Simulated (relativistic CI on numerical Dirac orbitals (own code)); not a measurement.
## Slater and spin-orbit integrals, Mc LXXV

Calculated at this level of theory: Dirac-Coulomb-Breit CI, KLI orbitals optimised for each configuration, a model potential for QED, unscaled Slater integrals (own radial code, finite nucleus).

Slater integrals F^k, G^k are unscaled and averaged over j, outside the closed core [Ar] 3d10; ζ comes from projecting the Hamiltonian with its Breit term on Σ l·s of the shell.

- 4s2.4p6.4d5: F^2(4d,4d) = 435780, F^4(4d,4d) = 296650, ζ(4d) = 578480 cm⁻¹; <r>(4d) = 0.2265, <r^2>(4d) = 0.05893 (bohr units).
- 4s2.4p6.4d4.4f: F^2(4d,4d) = 435600, F^4(4d,4d) = 296530, ζ(4d) = 578060, F^2(4d,4f) = 442380, F^4(4d,4f) = 285640, G^1(4d,4f) = 415180, G^3(4d,4f) = 297030, G^5(4d,4f) = 221570, ζ(4f) = 132150 cm⁻¹; <r>(4d) = 0.2267, <r^2>(4d) = 0.05899, <r>(4f) = 0.2064, <r^2>(4f) = 0.04793 (bohr units).
- 4s2.4p5.4d6: ζ(4p) = 5.6948e+06, F^2(4d,4d) = 435770, F^4(4d,4d) = 296640, F^2(4p,4d) = 434790, G^1(4p,4d) = 527430, G^3(4p,4d) = 337810, ζ(4d) = 577840 cm⁻¹; <r>(4p) = 0.2227, <r^2>(4p) = 0.0568, <r>(4d) = 0.2265, <r^2>(4d) = 0.05893 (bohr units).

(1) Give the Racah parameters of the d shell in 4s2.4p6.4d5.

Averages of the first 9 configurations, taken without configuration mixing, which lowers the lowest level and can move excited configurations by several eV; other configurations of the list can lie among them:

```json
{"Configuration": "4s2.4p6.4d5", "Parity": "even", "States": "252", "Average energy above the lowest level (eV)": "362.1"}
{"Configuration": "4s2.4p6.4d4.4f", "Parity": "odd", "States": "2940", "Average energy above the lowest level (eV)": "855.8"}
{"Configuration": "4s2.4p5.4d6", "Parity": "odd", "States": "1260", "Average energy above the lowest level (eV)": "1174.9"}
{"Configuration": "4s.4p6.4d5.4f", "Parity": "odd", "States": "7056", "Average energy above the lowest level (eV)": "2619.2"}
{"Configuration": "4p6.4d7", "Parity": "even", "States": "120", "Average energy above the lowest level (eV)": "3907.2"}
{"Configuration": "4p5.4d8", "Parity": "odd", "States": "270", "Average energy above the lowest level (eV)": "4715.4"}
{"Configuration": "4s2.4p6.4d3.5s2", "Parity": "even", "States": "120", "Average energy above the lowest level (eV)": "3343.9"}
{"Configuration": "4s2.4p6.4d2.4f.5s2", "Parity": "odd", "States": "630", "Average energy above the lowest level (eV)": "3835.3"}
{"Configuration": "4s.4p6.4d3.4f.5s2", "Parity": "odd", "States": "3360", "Average energy above the lowest level (eV)": "5603.5"}
```

## Answers

(1) B = F²/49 − 5F⁴/441 = 5530 cm⁻¹ and C = 35F⁴/441 = 23544 cm⁻¹.

Time and hardware: the run behind this needed 1.7 s on one thread of Intel Xeon Platinum 8259CL (Skylake/Cascade Lake). The host was shared with other jobs, which can slow a run.
